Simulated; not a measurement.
Nudged elastic band run: Mo5S8

Input file:

```yaml
crystal:
  lattice:
    - [6.36, 0.0, 0.0]
    - [-3.18, 5.507922, 0.0]
    - [0.0, 0.0, 14.15]
  atoms:
    - { symbol: Mo, position: [0.00680254, -0.0038276, 0.18630826] }
    - { symbol: S, position: [0.34048651, 0.17459683, 0.30197897] }
    - { symbol: S, position: [0.33982708, 0.16244232, 0.07713505] }
    - { symbol: Mo, position: [0.00683023, 0.49457279, 0.18631858] }
    - { symbol: S, position: [0.34017724, 0.64891701, 0.30219759] }
    - { symbol: S, position: [0.33985646, 0.66116031, 0.07709614] }
    - { symbol: Mo, position: [0.50214815, -0.00710317, 0.18347021] }
    - { symbol: S, position: [0.83423862, 0.15901125, 0.29634213] }
    - { symbol: S, position: [0.83681379, 0.16037438, 0.07761866] }
    - { symbol: Mo, position: [0.51198339, 0.49789518, 0.18500432] }
    - { symbol: S, position: [0.84345458, 0.66370525, 0.29401825] }
    - { symbol: S, position: [0.84396455, 0.66391108, 0.07619956] }
    - { symbol: Mo, position: [0.49820255, 0.99073496, 0.38528758] }
basis:
  ecutwfc: 420.0
kpoints:
  mp_grid: { grid: [2, 2, 1] }
hamiltonian:
  xc: pbesol
  pseudopotentials: { kind: paw, paw: { folder: soft_1 } }
scf:
  occupations: { method: gaussian, width: 0.05 }
  lower_state_search: "off"
neb:
  images: 5
  f_tol: 0.03
  initial_path: idpp
  max_iterations: 31
  final_atoms:
    - { symbol: Mo, position: [0.01198337, -0.00210486, 0.18500432] }
    - { symbol: S, position: [0.34345456, 0.16370521, 0.29401825] }
    - { symbol: S, position: [0.34396453, 0.16391104, 0.07619956] }
    - { symbol: Mo, position: [0.00214813, 0.49289679, 0.18347021] }
    - { symbol: S, position: [0.3342386, 0.65901121, 0.29634213] }
    - { symbol: S, position: [0.33681377, 0.66037434, 0.07761866] }
    - { symbol: Mo, position: [0.50683021, -0.00542725, 0.18631858] }
    - { symbol: S, position: [0.84017722, 0.14891697, 0.30219759] }
    - { symbol: S, position: [0.83985644, 0.16116027, 0.07709614] }
    - { symbol: Mo, position: [0.50680252, 0.49617236, 0.18630826] }
    - { symbol: S, position: [0.84048649, 0.67459679, 0.30197897] }
    - { symbol: S, position: [0.83982706, 0.66244228, 0.07713505] }
    - { symbol: Mo, position: [0.99820253, 1.49073492, 0.38528758] }
  order_check: true
```

Launched with:

```bash
$ dft run input.yaml --threads 1 --pin off --max-ram 3072MiB --backend cpu --events-out ev --progress --plain --runs-dir out
```

Output, in part (warnings, iteration lines):

```
NEB end point (image 0): max|allowed force component| = 1.247e-2 eV/Å (the criterion of neb.relax_end_points is 1.000e-2)
NEB end point (image 6): max|allowed force component| = 1.247e-2 eV/Å (the criterion of neb.relax_end_points is 1.000e-2)
NEB iter   1: max|band force component| = 1.602e0 eV/Å  barrier→ = 2.8821 eV  barrier← = 2.8821 eV  Δτ_max = 0.2000 Å  (104 SCF iters)
NEB iter   2: max|band force component| = 1.435e0 eV/Å  barrier→ = 2.2527 eV  barrier← = 2.2527 eV  Δτ_max = 0.2000 Å  (63 SCF iters)
NEB iter   3: max|band force component| = 1.717e0 eV/Å  barrier→ = 1.8776 eV  barrier← = 1.8776 eV  Δτ_max = 0.1005 Å  (62 SCF iters)
NEB iter   4: max|band force component| = 9.708e-1 eV/Å  barrier→ = 1.7241 eV  barrier← = 1.7241 eV  Δτ_max = 0.2000 Å  (54 SCF iters)
NEB iter   5: max|band force component| = 5.352e-1 eV/Å  barrier→ = 1.5526 eV  barrier← = 1.5526 eV  Δτ_max = 0.1868 Å  (56 SCF iters)
NEB iter   6: max|band force component| = 2.746e-1 eV/Å  barrier→ = 1.4879 eV  barrier← = 1.4879 eV  CI = image 3  Δτ_max = 0.2000 Å  (53 SCF iters)
NEB iter   7: max|band force component| = 9.976e-1 eV/Å  barrier→ = 1.6601 eV  barrier← = 1.6601 eV  CI = image 3  Δτ_max = 0.1033 Å  (58 SCF iters)
NEB iter   8: max|band force component| = 8.959e-1 eV/Å  barrier→ = 1.6246 eV  barrier← = 1.6246 eV  CI = image 3  Δτ_max = 0.2000 Å  (55 SCF iters)
NEB iter   9: max|band force component| = 1.688e0 eV/Å  barrier→ = 1.6277 eV  barrier← = 1.6277 eV  CI = image 3  Δτ_max = 0.2000 Å  (51 SCF iters)
NEB iter  10: max|band force component| = 1.322e0 eV/Å  barrier→ = 1.4464 eV  barrier← = 1.4464 eV  CI = image 3  Δτ_max = 0.1003 Å  (57 SCF iters)
NEB iter  11: max|band force component| = 7.085e-1 eV/Å  barrier→ = 1.3613 eV  barrier← = 1.3613 eV  CI = image 3  Δτ_max = 0.1972 Å  (52 SCF iters)
NEB iter  12: max|band force component| = 7.754e-1 eV/Å  barrier→ = 1.3523 eV  barrier← = 1.3523 eV  CI = image 3  Δτ_max = 0.2000 Å  (58 SCF iters)
NEB iter  13: max|band force component| = 1.494e0 eV/Å  barrier→ = 1.1700 eV  barrier← = 1.1700 eV  CI = image 3  Δτ_max = 0.1037 Å  (62 SCF iters)
NEB iter  14: max|band force component| = 1.053e0 eV/Å  barrier→ = 1.0784 eV  barrier← = 1.0784 eV  CI = image 2  Δτ_max = 0.2000 Å  (52 SCF iters)
NEB iter  15: max|band force component| = 9.611e-1 eV/Å  barrier→ = 1.1352 eV  barrier← = 1.1352 eV  CI = image 2  Δτ_max = 0.2000 Å  (60 SCF iters)
NEB iter  16: max|band force component| = 2.387e0 eV/Å  barrier→ = 1.1052 eV  barrier← = 1.1052 eV  CI = image 2  Δτ_max = 0.0974 Å  (56 SCF iters)
NEB iter  17: max|band force component| = 1.341e0 eV/Å  barrier→ = 1.1030 eV  barrier← = 1.1030 eV  CI = image 2  Δτ_max = 0.0759 Å  (52 SCF iters)
NEB iter  18: max|band force component| = 1.626e-1 eV/Å  barrier→ = 1.0993 eV  barrier← = 1.0993 eV  CI = image 2  Δτ_max = 0.0224 Å  (46 SCF iters)
NEB iter  19: max|band force component| = 6.571e-2 eV/Å  barrier→ = 1.0974 eV  barrier← = 1.0974 eV  CI = image 2  Δτ_max = 0.0369 Å  (40 SCF iters)
NEB iter  20: max|band force component| = 7.925e-2 eV/Å  barrier→ = 1.0972 eV  barrier← = 1.0972 eV  CI = image 2  Δτ_max = 0.0185 Å  (40 SCF iters)
NEB iter  21: max|band force component| = 7.386e-2 eV/Å  barrier→ = 1.0971 eV  barrier← = 1.0971 eV  CI = image 2  Δτ_max = 0.0185 Å  (36 SCF iters)
NEB iter  22: max|band force component| = 9.139e-2 eV/Å  barrier→ = 1.0970 eV  barrier← = 1.0970 eV  CI = image 2  Δτ_max = 0.0185 Å  (38 SCF iters)
NEB iter  23: max|band force component| = 1.190e-1 eV/Å  barrier→ = 1.0970 eV  barrier← = 1.0970 eV  CI = image 2  Δτ_max = 0.0185 Å  (35 SCF iters)
NEB iter  24: max|band force component| = 1.043e-1 eV/Å  barrier→ = 1.0970 eV  barrier← = 1.0970 eV  CI = image 2  Δτ_max = 0.0370 Å  (33 SCF iters)
NEB iter  25: max|band force component| = 1.779e-1 eV/Å  barrier→ = 1.0970 eV  barrier← = 1.0970 eV  CI = image 2  Δτ_max = 0.0370 Å  (40 SCF iters)
NEB iter  26: max|band force component| = 2.519e-1 eV/Å  barrier→ = 1.0970 eV  barrier← = 1.0970 eV  CI = image 2  Δτ_max = 0.0370 Å  (35 SCF iters)
NEB iter  27: max|band force component| = 3.263e-1 eV/Å  barrier→ = 1.0970 eV  barrier← = 1.0970 eV  CI = image 2  Δτ_max = 0.0369 Å  (32 SCF iters)
NEB iter  28: max|band force component| = 2.809e-1 eV/Å  barrier→ = 1.0970 eV  barrier← = 1.0970 eV  CI = image 2  Δτ_max = 0.0735 Å  (34 SCF iters)
NEB iter  29: max|band force component| = 1.058e-1 eV/Å  barrier→ = 1.0970 eV  barrier← = 1.0970 eV  CI = image 2  Δτ_max = 0.0319 Å  (35 SCF iters)
NEB iter  30: max|band force component| = 7.320e-2 eV/Å  barrier→ = 1.0969 eV  barrier← = 1.0969 eV  CI = image 2  Δτ_max = 0.0136 Å  (35 SCF iters)
NEB iter  31: max|band force component| = 4.376e-2 eV/Å  barrier→ = 1.0969 eV  barrier← = 1.0969 eV  CI = image 2  Δτ_max = 0.0047 Å  (31 SCF iters)
Error: NEB band did not converge after 31 iterations: max|band force component| = 4.38e-2 eV/Å (threshold 3.0e-2); raise `neb.max_iterations` in a new run, which can start from the last band evaluated (`neb.initial_path`, with `crystal.atoms` and `neb.final_atoms` set to its first and last images), …
```

It did not converge within its limit. The band didn't meet its force threshold, so its energies are provisional: the largest band force was still 0.04 eV/Å, and over the last iterations the top stayed at 1.10 eV. Limits of this set-up: coarse k mesh, slab without dipole correction, PAW files made for another functional.

Final band (atoms are numbered from 1 in the order of the input):

```tsv
image	path coordinate (Å)	energy (eV)	S2–Mo13 (Å)	Mo7–Mo13 (Å)	Mo4–Mo13 (Å)
0	0.00	0.00	2.22	2.86	4.22
1	0.73	0.48	2.18	2.83	3.91
2	1.47	1.10	2.16	2.93	3.49
3	2.32	0.07	2.18	2.99	2.97
4	3.18	0.68	2.33	3.09	2.83
5	4.03	0.59	3.13	3.61	2.78
6	4.89	0.00	3.83	4.22	2.86
```

The run took 23 min on 1 thread of Arm Neoverse V1, with other jobs on the host, peak memory 0.91 GiB.
